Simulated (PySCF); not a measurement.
Predicted microwave data (PBE0/pcSseg-1 in PySCF (dipole) on a GFN2-xTB geometry, gas phase) for one isomer of C6H11FSi:

```
Rotational constants : A = 2594, B = 1379, C = 1096 MHz
Dipole components    : |μa| = 0.26 D, |μb| = 1.15 D, |μc| = 0.03 D
Inertial defect      : -100.35 u·Å²
κ                    : -0.62
```

**Question.** Which candidate fits, each taken in the one conformer that was computed?
A. `[CH3:1][SiH2:2][C:3]1=[CH:4][CH2:5][CH2:6][C@H:7]1[F:8]` with C1–Si2–C3–C4 -108°, C3–C4–C5–C6 -11°, C4–C5–C6–C7 17°, C5–C6–C7–F8 -139°, Si2–C3–C7–C6 -169°
B. `[CH2:1]=[C:2]([CH3:3])[C@@:4]1([CH2:5][F:6])[CH2:7][SiH2:8]1` with C1–C2–C4–C5 -4°, C2–C4–C5–F6 -172°
C. `[CH2:1]=[C:2]([F:3])[C@@H:4]1[CH2:5][CH2:6][CH2:7][SiH2:8]1` with C1–C2–C4–C5 -124°, C2–C4–C5–C6 -163°, C4–C5–C6–C7 53°, C5–C6–C7–Si8 -37°, C6–C7–Si8–C4 12°
D. `[CH2:1]=[CH:2][CH2:3][Si:4]1([CH2:5][F:6])[CH2:7][CH2:8]1` with C1–C2–C3–Si4 104°, C2–C3–Si4–C5 175°, C3–Si4–C5–F6 45°
E. `[CH3:1][SiH2:2][C@:3]12[CH2:4][C@H:5]([CH2:6]1)[C@@H:7]2[F:8]` with C1–Si2–C3–C4 180°

**Answer.** E. It is C[SiH2][C@]12C[C@H](C1)[C@@H]2F, an asymmetric top, point group C1. The candidates at the same level (rigid rotor, commonest isotopes):

```json
{"SMILES": "C[SiH2][C@]12C[C@H](C1)[C@@H]2F", "A (MHz)": "2594", "B (MHz)": "1379", "C (MHz)": "1096", "μa (D)": "0.26", "μb (D)": "1.15", "μc (D)": "0.03", "Δ (u·Å²)": "-100.35", "point group": "C1", "rotor": "asymmetric top"}
{"SMILES": "C=C(F)[C@@H]1CCC[SiH2]1", "A (MHz)": "2978", "B (MHz)": "1180", "C (MHz)": "1050", "μa (D)": "1.26", "μb (D)": "0.45", "μc (D)": "1.15", "Δ (u·Å²)": "-116.60", "point group": "C1", "rotor": "asymmetric top"}
{"SMILES": "C=C(C)[C@@]1(CF)C[SiH2]1", "A (MHz)": "2269", "B (MHz)": "1494", "C (MHz)": "1038", "μa (D)": "1.13", "μb (D)": "0.61", "μc (D)": "0.02", "Δ (u·Å²)": "-74.31", "point group": "C1", "rotor": "asymmetric top"}
{"SMILES": "C=CC[Si]1(CF)CC1", "A (MHz)": "2183", "B (MHz)": "1119", "C (MHz)": "843.0", "μa (D)": "0.28", "μb (D)": "0.86", "μc (D)": "1.02", "Δ (u·Å²)": "-83.66", "point group": "C1", "rotor": "asymmetric top"}
{"SMILES": "C[SiH2]C1=CCC[C@H]1F", "A (MHz)": "2760", "B (MHz)": "1198", "C (MHz)": "943.7", "μa (D)": "1.27", "μb (D)": "1.31", "μc (D)": "0.04", "Δ (u·Å²)": "-69.39", "point group": "C1", "rotor": "asymmetric top"}
```

`C=C(F)[C@@H]1CCC[SiH2]1` has A 15 % too high; `C=C(C)[C@@]1(CF)C[SiH2]1` has A 13 % too low; `C=CC[Si]1(CF)CC1` has C 23 % too low; `C[SiH2]C1=CCC[C@H]1F` has C 14 % too low. No structure here is proved a minimum.

Run times: 5 timed runs behind this (PBE0/pcSseg-1 NMR shielding; inputs of 19 atoms) took 57 to 83 s of wall time each (median 70 s), on one thread of Arm Neoverse N1 or Intel Xeon at 2.7 GHz. The hosts were shared, so the times are rough.
